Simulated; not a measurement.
Input:

Input:
```yaml
crystal:
  periodic: [false, false, false]
  atoms:
    - {symbol: O, position_ang: [0.25400641, 0.26960197, 0.01038281]}
    - {symbol: H, position_ang: [-0.60530210, -0.16674528, -0.00407789]}
    - {symbol: H, position_ang: [0.89953523, -0.44384545, -0.02398374]}
    - {symbol: H, position_ang: [-2.32628439, -1.54622504, -0.05500082]}
basis:
  gaussian:
    orbitals: def2-TZVPD
hamiltonian:
  xc: {name: wB97M-V}
total_charge: 1
magnetization: {spin_polarized: true, initial_magnetization: 2}
```

**Question.** Predict the final energy.

**Answer.** -76.46668 Eh (wB97M-V/def2-TZVPD). The basis has 67 functions.

This state (charge 1, triplet) is run at the relaxed geometry of the species with charge 0 and multiplicity 2.
